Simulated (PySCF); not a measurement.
PySCF input file for C3H8O2Si, SMILES C=C[SiH](O)OC, PBE/def2-TZVP. The structure is a stationary point at PBE0-D3(BJ)/def2-SVP. One conformer was computed; it need not be the lowest.

```python
import numpy as np
from pyscf import gto, scf, dft, lo
from pyscf.data import radii
from pyscf.prop.polarizability import rks as pol

mol = gto.M(
    atom='''
    Si   -0.19810167   -0.09144209   -0.38859430
    O    -0.09815158    1.53845332   -0.71443000
    C     1.49815150   -0.84772294   -0.34143505
    C     2.56275058   -0.22553451   -0.86153946
    O    -0.86908100   -0.41052783    1.09630985
    C    -2.19927604   -0.13382353    1.43627176
    H    -1.08926909   -0.62014849   -1.45754157
    H     0.47257996    2.04176570   -0.12505498
    H     1.63737682   -1.83303090    0.12136881
    H     2.47172663    0.75804911   -1.33733870
    H     3.56749427   -0.66245986   -0.84217880
    H    -2.41281715   -0.56841209    2.42474900
    H    -2.91254715   -0.56889102    0.71151742
    H    -2.39301630    0.95239884    1.48997685
    ''',
    basis='def2-TZVP',
    charge=0,
    spin=0,
    max_memory=1600,
    verbose=4,
)
mf = dft.RKS(mol, xc='pbe').density_fit(auxbasis='def2-universal-jkfit')
mf.grids.level = 3
mf.conv_tol = 1e-10
mf.max_cycle = 100
mf.kernel()
mf.analyze()

dm = mf.make_rdm1()
dma, dmb = (dm[0], dm[1]) if dm.ndim == 3 else (dm / 2, dm / 2)
S, Zs, sl = mol.intor('int1e_ovlp'), mol.atom_charges(), mol.aoslice_by_atom()[:, 2:]
def atom_sum(d, blocks=sl):
    return np.array([d[p0:p1].sum() for p0, p1 in blocks])
pop = {'Mulliken': (atom_sum(np.diag(dma @ S)), atom_sum(np.diag(dmb @ S)))}
for name, c in (('lowdin', lo.orth_ao(mol, 'lowdin', pre_orth_ao=None)), ('meta_lowdin', lo.orth_ao(mol, 'meta_lowdin'))):
    c = S @ c
    pop[name] = (atom_sum(np.diag(c.T @ dma @ c)), atom_sum(np.diag(c.T @ dmb @ c)))
orbo = mf.mo_coeff[:, mf.mo_occ > 0]
c = S @ lo.vec_lowdin(lo.iao.iao(mol, orbo), S)
ref = lo.iao.reference_mol(mol).aoslice_by_atom()[:, 2:]
pop['IAO'] = (atom_sum(np.diag(c.T @ dma @ c), ref), atom_sum(np.diag(c.T @ dmb @ c), ref))
for name, (a, b) in pop.items():
    print(name, 'charges', (Zs - a - b).round(4), 'spin', (a - b).round(4))
PS, RS = (dma + dmb) @ S, (dma - dmb) @ S
mayer = np.array([[(PS[a:b, c:d] * PS[c:d, a:b].T + RS[a:b, c:d] * RS[c:d, a:b].T).sum() for c, d in sl] for a, b in sl])
c = S @ lo.orth_ao(mol, 'lowdin', pre_orth_ao=None)
wa, wb = c.T @ dma @ c, c.T @ dmb @ c
wiberg = np.array([[2 * (wa[a:b, e:f]**2 + wb[a:b, e:f]**2).sum() for e, f in sl] for a, b in sl])
for i in range(mol.natm):
    for j in range(i):
        if max(mayer[i, j], wiberg[i, j]) > 0.1:
            print(f'bond order {mol.atom_symbol(j)}{j + 1}-{mol.atom_symbol(i)}{i + 1}: Mayer {mayer[i, j]:.3f}, Wiberg (Lowdin) {wiberg[i, j]:.3f}')
# multipoles about the centre of nuclear charge
Zn = np.array([gto.charge(mol.atom_pure_symbol(i)) for i in range(mol.natm)])
O = Zn @ mol.atom_coords() / Zn.sum()
R = mol.atom_coords() - O
with mol.with_common_orig(O):
    r, rr = mol.intor('int1e_r'), mol.intor('int1e_rr').reshape(3, 3, mol.nao, mol.nao)
dip = (Zs @ R - np.einsum('xij,ij->x', r, dma + dmb)) * 2.541746473
q2 = np.einsum('a,ax,ay->xy', Zs, R, R) - np.einsum('xyij,ij->xy', rr, dma + dmb)
quad = (1.5 * q2 - 0.5 * np.trace(q2) * np.eye(3)) * 1.3450342
print('dipole / D', dip.round(4), 'traceless quadrupole (Buckingham) / D A', quad.round(4))
# charges fitted to the electrostatic potential on shells of 1.4 to 2.0 van der Waals radii
rv = radii.VDW[Zn]
leb = dft.LebedevGrid.MakeAngularGrid(50)[:, :3]
pts = np.vstack([p for s in (1.4, 1.6, 1.8, 2.0) for i in range(mol.natm) for p in [mol.atom_coord(i) + s * rv[i] * leb]
                 for p in [p[(np.linalg.norm(p[:, None] - mol.atom_coords(), axis=2) >= s * rv - 1e-6).all(1)]]])
A = 1 / np.linalg.norm(pts[:, None] - mol.atom_coords(), axis=2)
V = A @ Zs - np.hstack([np.einsum('gij,ij->g', mol.intor('int1e_grids', grids=p), dma + dmb) for p in np.array_split(pts, 40)])
n = mol.natm
esp = np.linalg.solve(np.block([[A.T @ A, np.ones((n, 1))], [np.ones((1, n)), np.zeros((1, 1))]]), np.r_[A.T @ V, mol.charge])[:n]
print('ESP charges', esp.round(4))
p = pol.Polarizability(mf)
p.max_cycle_cphf = 60
try:
    alpha = p.polarizability()
except RuntimeError as err:
    print('polarisability failed:', err)
```

Log of the run:

```
PySCF version 2.14.0

[INPUT] verbose = 4
[INPUT] num. atoms = 14
[INPUT] num. electrons = 56
[INPUT] charge = 0
[INPUT] spin (= nelec alpha-beta = 2S) = 0
[INPUT] symmetry False subgroup None
[INPUT] Mole.unit = angstrom
[INPUT] Symbol           X                Y                Z      unit          X                Y                Z       unit  Magmom
[INPUT]  1 Si    -0.198101670000  -0.091442090000  -0.388594300000 AA   -0.374357901119  -0.172800506358  -0.734336800567 Bohr   0.0
[INPUT]  2 O     -0.098151580000   1.538453320000  -0.714430000000 AA   -0.185479604893   2.907255430228  -1.350077035173 Bohr   0.0
[INPUT]  3 C      1.498151500000  -0.847722940000  -0.341435050000 AA    2.831096028106  -1.601964186111  -0.645218733827 Bohr   0.0
[INPUT]  4 C      2.562750580000  -0.225534510000  -0.861539460000 AA    4.842896721770  -0.426198455538  -1.628073624906 Bohr   0.0
[INPUT]  5 O     -0.869081000000  -0.410527830000   1.096309850000 AA   -1.642325070063  -0.775785165212   2.071725364163 Bohr   0.0
[INPUT]  6 C     -2.199276040000  -0.133823530000   1.436271760000 AA   -4.156029387918  -0.252889820723   2.714160266847 Bohr   0.0
[INPUT]  7 H     -1.089269090000  -0.620148490000  -1.457541570000 AA   -2.058420256054  -1.171910802663  -2.754354382469 Bohr   0.0
[INPUT]  8 H      0.472579960000   2.041765700000  -0.125054980000 AA    0.893046696358   3.858377983531  -0.236319662713 Bohr   0.0
[INPUT]  9 H      1.637376820000  -1.833030900000   0.121368810000 AA    3.094193752511  -3.463926378865   0.229353810964 Bohr   0.0
[INPUT] 10 H      2.471726630000   0.758049110000  -1.337338700000 AA    4.670886385494   1.432505206870  -2.527203878782 Bohr   0.0
[INPUT] 11 H      3.567494270000  -0.662459860000  -0.842178800000 AA    6.741587121255  -1.251867703918  -1.591487279915 Bohr   0.0
[INPUT] 12 H     -2.412817150000  -0.568412090000   2.424749000000 AA   -4.559563602154  -1.074143175992   4.582111530813 Bohr   0.0
[INPUT] 13 H     -2.912547150000  -0.568891020000   0.711517420000 AA   -5.503916438383  -1.075048222524   1.344573056657 Bohr   0.0
[INPUT] 14 H     -2.393016300000   0.952398840000   1.489976850000 AA   -4.522145418620   1.799772968953   2.815648178442 Bohr   0.0

nuclear repulsion = 305.319828769921
number of shells = 100
number of NR pGTOs = 357
number of NR cGTOs = 240
basis = def2-TZVP
ecp = {}


[settings echo left out]
init E= -559.093026878498
  HOMO = -0.329156305965364  LUMO = -0.123194001077223  gap/eV = 5.60452
cycle= 1 E= -558.532505609464  delta_E= 0.561  |g|= 1.16  |ddm|= 2.79
  HOMO = -0.0646660163999395  LUMO = 0.00326041385524462  gap/eV = 1.84837
cycle= 2 E= -557.612439534273  delta_E= 0.92  |g|= 2.42  |ddm|= 3.82
  HOMO = -0.23292489594445  LUMO = -0.0415812060605513  gap/eV = 5.20673
cycle= 3 E= -558.764839020867  delta_E= -1.15  |g|= 0.257  |ddm|= 3.35
  HOMO = -0.241722312277339  LUMO = -0.0726809842966816  gap/eV = 4.59985
cycle= 4 E= -558.776733108776  delta_E= -0.0119  |g|= 0.13  |ddm|= 0.269
  HOMO = -0.246373222296359  LUMO = -0.0606023555333977  gap/eV = 5.05508
cycle= 5 E= -558.780458936213  delta_E= -0.00373  |g|= 0.0421  |ddm|= 0.105
  HOMO = -0.243105698409591  LUMO = -0.0595533330988616  gap/eV = 4.99471
cycle= 6 E= -558.780735960876  delta_E= -0.000277  |g|= 0.0196  |ddm|= 0.0396
  HOMO = -0.244087159492978  LUMO = -0.0601603443205789  gap/eV = 5.00490
cycle= 7 E= -558.780816688006  delta_E= -8.07e-05  |g|= 0.00418  |ddm|= 0.0145
  HOMO = -0.244262766220404  LUMO = -0.0601354820596924  gap/eV = 5.01036
cycle= 8 E= -558.780819581897  delta_E= -2.89e-06  |g|= 0.0024  |ddm|= 0.00363
  HOMO = -0.244279812665656  LUMO = -0.0600699166312992  gap/eV = 5.01261
cycle= 9 E= -558.780820986615  delta_E= -1.4e-06  |g|= 0.00048  |ddm|= 0.00185
  HOMO = -0.24427573059342  LUMO = -0.0600815185593433  gap/eV = 5.01218
cycle= 10 E= -558.780821049055  delta_E= -6.24e-08  |g|= 7.08e-05  |ddm|= 0.000423
  HOMO = -0.244285613687577  LUMO = -0.0600844551396733  gap/eV = 5.01237
cycle= 11 E= -558.780821049646  delta_E= -5.91e-10  |g|= 5.03e-05  |ddm|= 8.69e-05
  HOMO = -0.244282790626893  LUMO = -0.0600846443881125  gap/eV = 5.01229
cycle= 12 E= -558.780821050255  delta_E= -6.1e-10  |g|= 7.2e-06  |ddm|= 3.46e-05
  HOMO = -0.244282529897072  LUMO = -0.0600835595826297  gap/eV = 5.01231
cycle= 13 E= -558.780821050266  delta_E= -1.14e-11  |g|= 3.19e-06  |ddm|= 7.52e-06
  HOMO = -0.244282103896701  LUMO = -0.0600843642359266  gap/eV = 5.01228
Extra cycle  E= -558.780821050262  delta_E= 4.66e-12  |g|= 5.66e-06  |ddm|= 6.3e-06
converged SCF energy = -558.780821050262
**** SCF Summaries ****
Total Energy =                        -558.780821050261807
Nuclear Repulsion Energy =             305.319828769921060
One-electron Energy =                -1374.980809793022217
Two-electron Energy =                  510.880159972839351
Two-electron Coulomb Energy =          567.835957687933046
DFT Exchange-Correlation Energy =      -56.955797715093716
[...]
pop of  2 C 3dz^2         0.00156
pop of  2 C 3dxz          0.00069
pop of  2 C 3dx2-y2       0.00110
pop of  2 C 4dxy          0.00035
pop of  2 C 4dyz          0.00022
pop of  2 C 4dz^2         0.00018
pop of  2 C 4dxz          0.00032
pop of  2 C 4dx2-y2       0.00058
pop of  2 C 4f-3          0.00080
pop of  2 C 4f-2          0.00028
pop of  2 C 4f-1          0.00019
pop of  2 C 4f+0          0.00043
pop of  2 C 4f+1          0.00037
pop of  2 C 4f+2          0.00041
pop of  2 C 4f+3          0.00026
pop of  3 C 1s            1.99985
pop of  3 C 2s            1.03402
pop of  3 C 3s            0.00344
pop of  3 C 4s            0.00055
pop of  3 C 5s            0.00006
pop of  3 C 2px           1.09012
pop of  3 C 2py           1.08004
pop of  3 C 2pz           0.98809
pop of  3 C 3px           0.00403
pop of  3 C 3py           0.00370
pop of  3 C 3pz           0.00291
pop of  3 C 4px           0.00086
pop of  3 C 4py           0.00053
pop of  3 C 4pz           0.00074
pop of  3 C 3dxy          0.00137
pop of  3 C 3dyz          0.00094
pop of  3 C 3dz^2         0.00103
pop of  3 C 3dxz          0.00082
pop of  3 C 3dx2-y2       0.00090
pop of  3 C 4dxy          0.00016
pop of  3 C 4dyz          0.00014
pop of  3 C 4dz^2         0.00009
pop of  3 C 4dxz          0.00005
pop of  3 C 4dx2-y2       0.00033
pop of  3 C 4f-3          0.00072
pop of  3 C 4f-2          0.00025
pop of  3 C 4f-1          0.00014
pop of  3 C 4f+0          0.00032
pop of  3 C 4f+1          0.00027
pop of  3 C 4f+2          0.00038
pop of  3 C 4f+3          0.00013
pop of  4 O 1s            1.99993
pop of  4 O 2s            1.61595
pop of  4 O 3s            0.00363
pop of  4 O 4s            0.00097
pop of  4 O 5s            0.00012
pop of  4 O 2px           1.43604
pop of  4 O 2py           1.81337
pop of  4 O 2pz           1.68911
pop of  4 O 3px           0.00356
pop of  4 O 3py           0.00536
pop of  4 O 3pz           0.00439
pop of  4 O 4px           0.00023
pop of  4 O 4py           0.00042
pop of  4 O 4pz           0.00135
pop of  4 O 3dxy          0.00093
pop of  4 O 3dyz          0.00203
pop of  4 O 3dz^2         0.00320
pop of  4 O 3dxz          0.00160
pop of  4 O 3dx2-y2       0.00173
pop of  4 O 4dxy          0.00008
pop of  4 O 4dyz          0.00032
pop of  4 O 4dz^2         0.00046
pop of  4 O 4dxz          0.00018
pop of  4 O 4dx2-y2       0.00012
pop of  4 O 4f-3          0.00012
pop of  4 O 4f-2          0.00012
pop of  4 O 4f-1          0.00006
pop of  4 O 4f+0          0.00014
pop of  4 O 4f+1          0.00029
pop of  4 O 4f+2          0.00020
pop of  4 O 4f+3          0.00015
pop of  5 C 1s            1.99985
pop of  5 C 2s            1.01704
pop of  5 C 3s            0.00340
pop of  5 C 4s            0.00120
pop of  5 C 5s            0.00009
pop of  5 C 2px           0.82431
pop of  5 C 2py           1.13180
pop of  5 C 2pz           1.12909
pop of  5 C 3px           0.00636
pop of  5 C 3py           0.00342
pop of  5 C 3pz           0.00270
pop of  5 C 4px           0.00061
pop of  5 C 4py           0.00040
pop of  5 C 4pz           0.00047
pop of  5 C 3dxy          0.00245
pop of  5 C 3dyz          0.00108
pop of  5 C 3dz^2         0.00155
pop of  5 C 3dxz          0.00245
pop of  5 C 3dx2-y2       0.00210
pop of  5 C 4dxy          0.00006
pop of  5 C 4dyz          0.00017
pop of  5 C 4dz^2         0.00024
pop of  5 C 4dxz          0.00012
pop of  5 C 4dx2-y2       0.00011
pop of  5 C 4f-3          0.00045
pop of  5 C 4f-2          0.00008
pop of  5 C 4f-1          0.00060
pop of  5 C 4f+0          0.00021
pop of  5 C 4f+1          0.00027
pop of  5 C 4f+2          0.00027
pop of  5 C 4f+3          0.00028
pop of  6 H 1s            1.11932
pop of  6 H 2s            0.00376
pop of  6 H 3s            0.00141
pop of  6 H 2px           0.00174
pop of  6 H 2py           0.00066
pop of  6 H 2pz           0.00227
pop of  7 H 1s            0.63907
pop of  7 H 2s            0.00643
pop of  7 H 3s            0.00612
pop of  7 H 2px           0.00139
pop of  7 H 2py           0.00105
pop of  7 H 2pz           0.00137
pop of  8 H 1s            0.86002
pop of  8 H 2s            0.00465
pop of  8 H 3s            0.00262
pop of  8 H 2px           0.00007
pop of  8 H 2py           0.00054
pop of  8 H 2pz           0.00026
pop of  9 H 1s            0.87292
pop of  9 H 2s            0.00508
pop of  9 H 3s            0.00273
pop of  9 H 2px           0.00009
pop of  9 H 2py           0.00061
pop of  9 H 2pz           0.00033
pop of  10 H 1s           0.86838
pop of  10 H 2s           0.00491
pop of  10 H 3s           0.00270
pop of  10 H 2px          0.00059
pop of  10 H 2py          0.00019
pop of  10 H 2pz          0.00016
pop of  11 H 1s           0.86989
pop of  11 H 2s           0.00458
pop of  11 H 3s           0.00267
pop of  11 H 2px          0.00012
pop of  11 H 2py          0.00019
pop of  11 H 2pz          0.00057
pop of  12 H 1s           0.88976
pop of  12 H 2s           0.00421
pop of  12 H 3s           0.00265
pop of  12 H 2px          0.00039
pop of  12 H 2py          0.00023
pop of  12 H 2pz          0.00041
pop of  13 H 1s           0.88594
pop of  13 H 2s           0.00450
pop of  13 H 3s           0.00269
pop of  13 H 2px          0.00019
pop of  13 H 2py          0.00075
pop of  13 H 2pz          0.00011
 [note: PySCF takes these on meta-Lowdin orbitals]
 ** Mulliken atomic charges  **
charge of    0Si =      1.12215
charge of    1O =     -0.73081
charge of    2C =     -0.37366
charge of    3C =     -0.21697
charge of    4O =     -0.58616
charge of    5C =     -0.13326
charge of    6H =     -0.12915
charge of    7H =      0.34457
charge of    8H =      0.13184
charge of    9H =      0.11823
charge of   10H =      0.12308
charge of   11H =      0.12198
charge of   12H =      0.10234
charge of   13H =      0.10583
Dipole moment(X, Y, Z, Debye):  0.57545,  0.22224,  0.78903
Mulliken charges [ 0.4994 -0.4871 -0.205  -0.2488 -0.2977 -0.212  -0.0642  0.3079  0.1123
  0.1246  0.1204  0.1242  0.1115  0.1146] spin [0. 0. 0. 0. 0. 0. 0. 0. 0. 0. 0. 0. 0. 0.]
lowdin charges [ 0.039  -0.0981 -0.2872 -0.2062  0.0912 -0.388  -0.0323  0.1741  0.1426
  0.1236  0.1217  0.1101  0.1044  0.1051] spin [0. 0. 0. 0. 0. 0. 0. 0. 0. 0. 0. 0. 0. 0.]
meta_lowdin charges [ 1.1221 -0.7308 -0.3737 -0.217  -0.5862 -0.1333 -0.1292  0.3446  0.1318
  0.1182  0.1231  0.122   0.1023  0.1058] spin [0. 0. 0. 0. 0. 0. 0. 0. 0. 0. 0. 0. 0. 0.]
IAO charges [ 1.2692 -0.7774 -0.4576 -0.2738 -0.619  -0.2145 -0.1627  0.3619  0.1618
  0.1465  0.1519  0.1518  0.1289  0.1332] spin [0. 0. 0. 0. 0. 0. 0. 0. 0. 0. 0. 0. 0. 0.]
bond order Si1-O2: Mayer 1.235, Wiberg (Lowdin) 1.654
bond order Si1-C3: Mayer 0.971, Wiberg (Lowdin) 1.088
bond order Si1-C4: Mayer 0.084, Wiberg (Lowdin) 0.280
bond order C3-C4: Mayer 1.917, Wiberg (Lowdin) 2.217
bond order Si1-O5: Mayer 1.199, Wiberg (Lowdin) 1.537
bond order Si1-C6: Mayer 0.042, Wiberg (Lowdin) 0.205
bond order O5-C6: Mayer 0.984, Wiberg (Lowdin) 1.553
bond order Si1-H7: Mayer 0.910, Wiberg (Lowdin) 0.883
bond order Si1-H8: Mayer 0.032, Wiberg (Lowdin) 0.110
bond order O2-H8: Mayer 0.881, Wiberg (Lowdin) 1.019
bond order C3-H9: Mayer 0.924, Wiberg (Lowdin) 0.836
bond order C4-H9: Mayer 0.002, Wiberg (Lowdin) 0.118
bond order C3-H10: Mayer 0.004, Wiberg (Lowdin) 0.114
bond order C4-H10: Mayer 0.942, Wiberg (Lowdin) 0.885
bond order C3-H11: Mayer 0.013, Wiberg (Lowdin) 0.117
bond order C4-H11: Mayer 0.942, Wiberg (Lowdin) 0.892
bond order C6-H12: Mayer 0.965, Wiberg (Lowdin) 0.938
bond order C6-H13: Mayer 0.967, Wiberg (Lowdin) 0.934
bond order C6-H14: Mayer 0.964, Wiberg (Lowdin) 0.937
dipole / D [0.5755 0.2222 0.789 ] traceless quadrupole (Buckingham) / D A [[ 5.6813  2.1039 -3.9293]
 [ 2.1039  0.263   2.9283]
 [-3.9293  2.9283 -5.9443]]
ESP charges [ 0.755  -0.6499 -0.4129 -0.2499 -0.348  -0.2174 -0.1014  0.4173  0.1911
  0.1354  0.1553  0.1257  0.0941  0.1056]
Isotropic polarizability 69.8540512985
Polarizability anisotropy 25.0159354115
 [note: PySCF takes this from the diagonal elements alone, so it depends on the orientation; the off-diagonal ones are not small here (xz = -11.13 bohr^3) and the rotation-invariant anisotropy is larger]
```

Self-consistency was reached.

Cost: around 2.4 core-minutes (rough).
